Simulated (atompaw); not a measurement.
## Scattering properties, PAW (atompaw) potential for U (Z = 92)

```json
{
 "Element": "U (Z = 92)",
 "Generator": "atompaw 4.2.0.5",
 "Type": "PAW",
 "Functional": "PBE",
 "Relativity": "scalar-relativistic",
 "Frozen core": "[Xe] 4f14 5d10 6s2",
 "Valence charge": "12",
 "Reference configuration": "5f3 6p6 6d1 7s2 7p0",
 "Partial waves": "7s (bound): rc 3.00 bohr; 7s channel at 1.6 Ry: rc 3.00 bohr; 6p (bound): rc 2.25 bohr; 7p (bound, empty): rc 3.00 bohr; 6d (bound): rc 1.20 bohr; 6d channel at 3.35 Ry: rc 3.00 bohr; 5f (bound): rc 1.45 bohr; 5f channel at 1.15 Ry: rc 3.00 bohr",
 "Local potential": "bessel scheme, radius 2.00 bohr",
 "Core correction": "smooth core density matched at 2.55 bohr",
 "Augmentation charge": "besselshape compensation charge, radius 2.40 bohr; PAW radius 3.00 bohr; waves and projectors: custom polynom gramschmidtortho"
}
```

The phase is arctan(r·u′/u) with u = r·R(r), unwrapped; energies in Ry, scanned from -4 to 5 Ry. A pole is an energy at which the radial function vanishes at the test radius. The pseudo phase is shifted by a multiple of π to meet the all-electron one at the reference energy, and phase errors are pseudo minus all-electron; the curves can meet again beyond the range given. Levels narrower than the energy grid can be missing from the lists of poles.

```json
{"channel": "s", "radius (bohr)": "3.01", "reference energy (Ry)": "-0.31", "poles, all-electron": "-3.46, 2.53", "poles, pseudo": "2.52", "unbroken range about the reference energy with phases within 0.05 rad": "-3.2 to 4.4", "phase error 1 Ry above the reference energy (rad)": "-0.001"}
{"channel": "p", "radius (bohr)": "3.01", "reference energy (Ry)": "-0.08", "poles, all-electron": "-1.46, 4.33", "poles, pseudo": "-1.46, 3.17", "unbroken range about the reference energy with phases within 0.05 rad": "below 1.0", "phase error 1 Ry above the reference energy (rad)": "-0.028"}
{"channel": "d", "radius (bohr)": "3.01", "reference energy (Ry)": "-0.17", "poles, all-electron": "0.89", "poles, pseudo": "-0.54, 0.91", "unbroken range about the reference energy with phases within 0.05 rad": "above -0.4", "phase error 1 Ry above the reference energy (rad)": "+0.005"}
{"channel": "f", "radius (bohr)": "3.01", "reference energy (Ry)": "-0.25", "poles, all-electron": "-0.12, 3.97", "poles, pseudo": "-0.12, 3.63", "unbroken range about the reference energy with phases within 0.05 rad": "below 4.0", "phase error 1 Ry above the reference energy (rad)": "-0.001"}
```

Note: ghost states, extra bound levels that the all-electron valence spectrum of the same l lacks: s at -62.9 eV, d at -7.3 eV. A true bound ghost makes a file unfit for plane-wave use.

Phases in the s channel:

```tsv
E (Ry)	all-electron	pseudo
-4.00	1.336	-1.716
-3.52	-1.355	-1.745
-3.04	-1.742	-1.769
-2.56	-1.787	-1.797
-2.08	-1.829	-1.834
-1.60	-1.885	-1.888
-1.12	-1.978	-1.979
-0.64	-2.172	-2.172
-0.16	-2.743	-2.743
0.32	-3.879	-3.880
0.80	-4.366	-4.367
1.28	-4.541	-4.541
1.76	-4.630	-4.630
2.24	-4.686	-4.686
2.72	-4.728	-4.730
3.20	-4.765	-4.769
3.68	-4.801	-4.811
4.16	-4.843	-4.869
4.64	-4.898	-4.981
```

The phases are scanned on a grid, which can step over a narrow ghost, so a range of agreement may be shorter than given.

Time and hardware: the atompaw run behind this took 26 s of wall time on one thread (processor not recorded).
